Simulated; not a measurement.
Reactions of C2H6BClO (`CCOBCl`).

Computed with an electronic-structure code on PBE0-D4/def2-TZVP structures; ΔE is electronic, products minus reactants. CBS: MP2 limit from def2 TZ/QZ plus the TZ coupled-cluster correction, frozen cores. This one scheme is used for every species. Functionals use def2-TZVPP. Triplets are unrestricted, without spin–orbit coupling. Elements past krypton have def2 core potentials. For Br, Ge, Mo outer-core shells are correlated without core-valence functions, which leaves a few kJ/mol of doubt a bond. Scalar relativity is left out up to krypton. Each species was taken in one conformer, which may not be the lowest.

| reaction | HF/CBS(def2) (kcal/mol) | PBE-D4 (kcal/mol) | CCSD(T)/CBS(def2) (kcal/mol) |
| --- | --- | --- | --- |
| `CCOBCl` + H₂O → `CCOBO` + HCl | -11.8 | -8.9 | -9.0 |
| `CCOBCl` → `OBCl` + `C=C` | 12.2 | 18.0 | 15.6 |
| `CCOBCl` + H₂ → `COBCl` + CH₄ | -17.0 | -12.7 | -12.8 |
| `CCOBCl` + `[O]=[Mo]([OH])([OH])([Cl])[Cl]` → `C[O][Mo](=[O])([OH])([Cl])[Cl]` + `COBCl` | 9.3 | 9.0 | 10.1 |
| `CCOBCl` + `OCC(F)(F)F` → `FC(F)(F)COBCl` + `CCO` | 3.3 | 3.4 | 3.3 |
| `CCOBCl` + H₂S → `CCOBS` + HCl | 6.8 | 4.0 | 4.8 |
| `CCOBCl` + H₂S → `SCOBCl` + CH₄ | 4.4 | 1.1 | 2.7 |
| `CCOBCl` + HBr → `ClBBr` + `CCO` | 19.0 | 15.5 | 16.2 |
| `CCOBCl` + `Cl[SiH2][NH][GeH3]` → `CC[N]([GeH3])[SiH2]Cl` + `OBCl` | 3.1 | -2.9 | -3.0 |
| `CCOBCl` → `COBCl` + `[CH2]` (triplet) | 72.4 | 108.6 | 107.4 |

Largest T1 diagnostic: 0.024, for `[O]=[Mo]([OH])([OH])([Cl])[Cl]`.

Wall times of runs on species here (2 to 16 atoms): PBE-D4/def2-TZVPP single point (22 runs), 0.1 to 9.5 s each on 2 to 4 threads, plus one NVIDIA H100 GPU for 3 of the runs; PBE0-D4/def2-TZVP vibrational analysis (17 runs), 0.15 s to 2.3 min each on 2 to 4 threads, plus one NVIDIA H100 GPU for 2 of the runs. They ran on various AMD EPYC, Arm Neoverse and Intel Xeon processors (where recorded). Some hosts and some GPUs were shared, so the times are rough. The program was a development build.
